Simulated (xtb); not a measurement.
xtb input:

```bash
xtb mol.xyz --gfn 2 --ohess tight --chrg -1 --uhf 0
```
mol.xyz:
```
4

F      1.76281422    -0.62860970     0.04678344
S      0.21460670     0.41402721     0.02222014
F     -1.37918932     1.24366567     0.04337024
F     -0.62076176    -1.03539515    -0.15361212
```

Problem. Predict the final energy.

Solution. -17.69960 Eh (GFN2-xTB).
